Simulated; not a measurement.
Reactions of CH₇FOSi₂ (`C[SiH2][SiH](O)F`).

Calculated with an electronic-structure code (gas phase, PBE0-D4/def2-TZVP geometries, no zero-point term in ΔE). CCSD(T)/CBS adds triple-zeta CCSD(T) − MP2 to the extrapolated MP2 energy (def2 sets, frozen cores). This one scheme is used for every species. DFT in def2-TZVPP. B3LYP here is the variant with VWN-RPA as its local correlation; programs differ in this. Open shells (•) are unrestricted, without spin–orbit coupling. def2 core potentials past Kr. For I, Se outer-core shells are correlated without core-valence functions, which leaves a few kJ/mol of doubt a bond. Scalar relativity is left out up to krypton. One conformer a species, not always the lowest. Close contacts that the SMILES don't draw, and that count in the energies: O···B 1.68 Å in `BCO`.

| reaction | PBE0-D4 (kcal/mol) | B2PLYP (kcal/mol) | B3LYP-D4 (kcal/mol) | r2SCAN-D4 (kcal/mol) |
| --- | --- | --- | --- | --- |
| `C[SiH2][SiH](O)F` + `BCO` → `BC(O)[SiH2]C` + `O[SiH2]F` | -1.4 | -3.5 | -3.9 | -2.8 |
| `C[SiH2][SiH](O)F` + `B[SiH2]B` → `B[SiH2]B[SiH2]C` + `O[SiH2]F` | -0.1 | -0.1 | 0.0 | -0.7 |
| `C[SiH2][SiH](O)F` + H₂Se → `O[SiH](F)[SeH]` + `C[SiH3]` | -17.7 | -19.5 | -18.1 | -19.2 |
| `C[SiH2][SiH](O)F` + NH₃ → `N[SiH](O)F` + `C[SiH3]` | -18.0 | -21.9 | -20.0 | -20.4 |
| `C[SiH2][SiH](O)F` + CH₃NH₂ → `CNC` + `O[SiH](F)[SiH3]` | 15.9 | 15.4 | 15.4 | 16.2 |
| `C[SiH2][SiH](O)F` + `C[SiH](N)O` → `C[Si@H](O)N[Si@@H](O)F` + `C[SiH3]` | -22.3 | -25.1 | -24.5 | -24.6 |
| `C[SiH2][SiH](O)F` + `CN[SiH2]O` → `CN([SiH2]O)[SiH](O)F` + `C[SiH3]` | -19.2 | -21.7 | -21.6 | -21.9 |
| `C[SiH2][SiH](O)F` + CH₃OH → `CO[SiH](O)F` + `C[SiH3]` | -28.4 | -33.5 | -31.7 | -31.9 |
| `C[SiH2][SiH](O)F` → `[CH3]`• + `O[SiH](F)[SiH2]`• | 87.0 | 86.2 | 85.9 | 82.4 |
| `C[SiH2][SiH](O)F` + HI → `O[SiH](F)[SiH2]I` + CH₄ | -24.0 | -23.0 | -23.5 | -24.1 |

Q: Give the CCSD(T)/CBS values in the same order. (Best estimate.)

A: the program gave: -3.6, -0.9, -19.5, -20.9, 16.2, -25.2, -22.6, -32.3, 90.1, -24.3 kcal/mol.

Largest T1 diagnostic: 0.015, for `B[SiH2]B`.

Wall-clock times of runs on species here (2 to 15 atoms): PBE0-D4/def2-TZVPP single point (25 runs), 0.25 to 7.5 s each on 2 to 4 threads, plus one NVIDIA H100 GPU for 2 of the runs; PBE0-D4/def2-TZVP vibrational analysis (21 runs), 1.7 s to 6.1 min each on 2 to 4 threads. They ran on various AMD EPYC, Arm Neoverse and Intel Xeon processors (where recorded). Some hosts and some GPUs were shared, so the times are rough. The program was a development build.
